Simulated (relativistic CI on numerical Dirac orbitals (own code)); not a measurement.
**Energy levels of Bk XIX**

Calculated at this level of theory: Dirac-Coulomb-Breit CI, orbitals from a KLI potential per configuration, model QED (radiative potential, 1s self-energy scaled to tabulated hydrogen-like ionisation energies), unscaled Slater integrals (own radial code, finite nucleus).

Configurations in the expansion (outside the closed core [Xe] 4f14): 5d10.6s, 5d10.5f, 5d10.6p, 5d10.6d, 5d9.6s.5f, 5d10.6f, 5d9.6s2, 5d10.6g, 5d10.7s, 5d10.5g, 5d9.6s.5g. Double excitations out of closed p, d and f shells are left out; levels of such configurations are missing from the list, as are those of other unlisted configurations, and high levels can miss mixing partners.

The lowest level is 5d10.6s 2S_1/2, with 100 % of that term; Hund's rules for 5d10.6s give 2S with J = 1/2, in agreement.

| No. | Configuration | Term | J | E (eV) | % | Next component (%) | Lifetime (s) |
| --- | --- | --- | --- | --- | --- | --- | --- |
| 1 | 5d10.6s | 2S | 1/2 | 0.000 | 100 |  |  |
| 2 | 5d10.5f | 2F° | 5/2 | 23.121 | 100 |  | 2.22e+02 |
| 3 | 5d10.5f | 2F° | 7/2 | 25.459 | 100 |  | 1.29e-02 |
| 4 | 5d10.6p | 2P° | 1/2 | 29.302 | 99 | 1 5d9.6s.5f 2P° | 1.17e-10 |
| 5 | 5d10.6p | 2P° | 3/2 | 55.541 | 99 | 1 5d9.6s.5f 2P° | 1.80e-11 |
| 6 | 5d10.6d | 2D | 3/2 | 100.991 | 100 |  | 3.95e-12 |
| 7 | 5d10.6d | 2D | 5/2 | 105.382 | 98 | 2 5d9.6s2 2D | 6.28e-12 |
| 8 | 5d9.6s2 | 2D | 5/2 | 111.021 | 98 | 2 5d10.6d 2D | 2.25e-10 |
| 9 | 5d9.6s2 | 2D | 3/2 | 124.162 | 100 |  | 1.44e-09 |
| 10 | 5d9.6s.5f | 4P° | 1/2 | 125.620 | 93 | 5 2P° | 6.30e-09 |
| 11 | 5d9.6s.5f | 4P° | 3/2 | 127.012 | 79 | 14 4D° | 1.07e-09 |
| 12 | 5d9.6s.5f | 2P° | 1/2 | 128.668 | 78 | 20 4D° | 2.78e-09 |
| 13 | 5d9.6s.5f | 4P° | 5/2 | 129.435 | 46 | 41 4D° | 2.79e-06 |
| 14 | 5d9.6s.5f | 4H° | 11/2 | 129.917 | 64 | 32 2H° | 4.57e-06 |
| 15 | 5d9.6s.5f | 2H° | 9/2 | 130.338 | 47 | 46 4H° | 3.31e-07 |
| 16 | 5d9.6s.5f | 4H° | 13/2 | 130.718 | 100 |  | 1.87e-01 |
| 17 | 5d9.6s.5f | 2P° | 3/2 | 130.864 | 29 | 25 2D° | 1.68e-09 |
| 18 | 5d9.6s.5f | 4F° | 7/2 | 131.302 | 53 | 26 4D° | 1.82e-05 |
| 19 | 5d9.6s.5f | 4F° | 5/2 | 131.799 | 43 | 29 2D° | 4.81e-07 |
| 20 | 5d9.6s.5f | 4G° | 9/2 | 132.240 | 38 | 35 4F° | 7.74e-07 |
| 21 | 5d9.6s.5f | 2D° | 3/2 | 132.550 | 50 | 27 2P° | 1.10e-08 |
| 22 | 5d9.6s.5f | 2G° | 7/2 | 132.720 | 43 | 21 4H° | 2.62e-07 |
| 23 | 5d9.6s.5f | 2H° | 11/2 | 132.942 | 90 | 10 4H° | 2.77e-07 |
| 24 | 5d9.6s.5f | 2F° | 5/2 | 133.207 | 45 | 41 2D° | 2.39e-07 |
| 25 | 5d9.6s.5f | 4F° | 9/2 | 133.948 | 46 | 41 2G° | 6.83e-07 |
| 26 | 5d9.6s.5f | 4G° | 11/2 | 134.686 | 80 | 19 2H° | 1.20e-06 |
| 27 | 5d9.6s.5f | 2F° | 7/2 | 135.147 | 50 | 22 2G° | 2.11e-07 |
| 28 | 5d9.6s.5f | 2F° | 7/2 | 136.059 | 56 | 25 4D° | 2.48e-07 |
| 29 | 5d9.6s.5f | 2G° | 9/2 | 136.389 | 65 | 21 2H° | 2.88e-07 |
| 30 | 5d9.6s.5f | 2F° | 5/2 | 136.508 | 39 | 36 2D° | 1.13e-07 |
| 31 | 5d9.6s.5f | 4D° | 1/2 | 137.565 | 76 | 19 2P° | 1.02e-11 |
| 32 | 5d9.6s.5f | 4D° | 3/2 | 138.260 | 45 | 38 2D° | 1.04e-11 |
| 33 | 5d10.7s | 2S | 1/2 | 141.611 | 100 |  | 3.63e-12 |
| 34 | 5d9.6s.5f | 4H° | 7/2 | 142.428 | 74 | 20 2G° | 6.68e-07 |
| 35 | 5d9.6s.5f | 2H° | 9/2 | 143.432 | 40 | 40 4H° | 1.94e-07 |
| 36 | 5d9.6s.5f | 2D° | 5/2 | 143.466 | 47 | 33 4P° | 2.22e-07 |
| 37 | 5d9.6s.5f | 2D° | 3/2 | 143.752 | 48 | 38 4F° | 1.73e-08 |
| 38 | 5d10.5g | 2G | 9/2 | 143.822 | 100 |  | 1.59e-12 |
| 39 | 5d10.5g | 2G | 7/2 | 143.902 | 100 |  | 1.53e-12 |
| 40 | 5d9.6s.5f | 4F° | 5/2 | 144.961 | 37 | 29 4D° | 4.93e-07 |
| 41 | 5d9.6s.5f | 2D° | 3/2 | 145.532 | 36 | 27 2P° | 3.03e-10 |
| 42 | 5d9.6s.5f | 2H° | 11/2 | 146.208 | 59 | 25 4H° | 1.82e-07 |
| 43 | 5d9.6s.5f | 4G° | 5/2 | 146.469 | 61 | 35 2F° | 8.48e-08 |
| 44 | 5d9.6s.5f | 4G° | 7/2 | 146.739 | 45 | 24 4F° | 2.64e-07 |
| 45 | 5d9.6s.5f | 2H° | 9/2 | 146.772 | 62 | 14 2G° | 2.20e-06 |
| 46 | 5d9.6s.5f | 2F° | 7/2 | 148.095 | 61 | 22 4D° | 2.64e-08 |
| 47 | 5d9.6s.5f | 2G° | 9/2 | 148.296 | 53 | 24 4G° | 1.48e-07 |
| 48 | 5d9.6s.5f | 2F° | 5/2 | 148.950 | 58 | 32 2D° | 9.24e-09 |
| 49 | 5d9.6s.5f | 2G° | 7/2 | 149.239 | 71 | 23 2F° | 9.85e-08 |
| 50 | 5d10.6f | 2F° | 5/2 | 158.347 | 100 |  | 6.33e-12 |
| 51 | 5d10.6f | 2F° | 7/2 | 159.430 | 100 |  | 7.10e-12 |
| 52 | 5d9.6s.5f | 2P° | 1/2 | 173.247 | 98 | 2 4D° | 1.46e-13 |
| 53 | 5d9.6s.5f | 2P° | 3/2 | 173.265 | 97 | 1 2D° | 1.46e-13 |
| 54 | 5d10.6g | 2G | 7/2 | 209.473 | 100 |  | 5.60e-12 |
| 55 | 5d10.6g | 2G | 9/2 | 209.540 | 100 |  | 6.00e-12 |
| 56 | 5d9.6s.5g | 4D | 1/2 | 249.786 | 100 |  | 1.45e-12 |
| 57 | 5d9.6s.5g | 4D | 3/2 | 250.263 | 90 | 5 2D | 1.46e-12 |
| 58 | 5d9.6s.5g | 4D | 5/2 | 251.177 | 75 | 18 4F | 1.48e-12 |
| 59 | 5d9.6s.5g | 4I | 15/2 | 251.378 | 100 |  | 1.52e-12 |
| 60 | 5d9.6s.5g | 4I | 13/2 | 252.150 | 73 | 24 2I | 1.49e-12 |
| 61 | 5d9.6s.5g | 4D | 7/2 | 252.270 | 47 | 32 4F | 1.51e-12 |
| 62 | 5d9.6s.5g | 2D | 3/2 | 252.557 | 79 | 20 4F | 1.47e-12 |
| 63 | 5d9.6s.5g | 2I | 11/2 | 252.941 | 51 | 44 4I | 1.48e-12 |
| 64 | 5d9.6s.5g | 2F | 5/2 | 253.593 | 49 | 42 2D | 1.54e-12 |
| 65 | 5d9.6s.5g | 4G | 9/2 | 253.618 | 54 | 36 4F | 1.50e-12 |
| 66 | 5d9.6s.5g | 2I | 13/2 | 253.651 | 98 | 1 4H | 1.52e-12 |
| 67 | 5d9.6s.5g | 4G | 7/2 | 253.817 | 49 | 26 2F | 1.50e-12 |
| 68 | 5d9.6s.5g | 4G | 11/2 | 253.861 | 71 | 20 4H | 1.53e-12 |
| 69 | 5d9.6s.5g | 4G | 5/2 | 254.050 | 41 | 25 4F | 1.49e-12 |
| 70 | 5d9.6s.5g | 4H | 13/2 | 254.480 | 80 | 20 2I | 1.54e-12 |

Energies count from the lowest computed level; ° marks odd parity; lifetimes are radiative, by E1, M1, E2, M2, E3 decay to levels of this space only.

The mean weight of the leading LS term, summed over parents, in these 70 levels is 71 %, and that of the leading jj configuration (from the same eigenvectors) 85 %, so jj coupling describes them better and the LS labels are nominal.

At this charge transitions that keep the count of f electrons are usually good to a few per cent. Levels that differ in their count of f electrons can be misplaced by several ten thousand cm⁻¹, since the correlation energy of f electrons is missing or only estimated; rates across such gaps can be off by orders of magnitude.

LS names give the leading component of a level, which can be under half, so a name can repeat, a term be missing and a line seem to break the LS rules.

Run time: the run behind this took 0.78 s on one thread of Intel Xeon 6975P-C (Granite Rapids). The host was shared with other jobs.
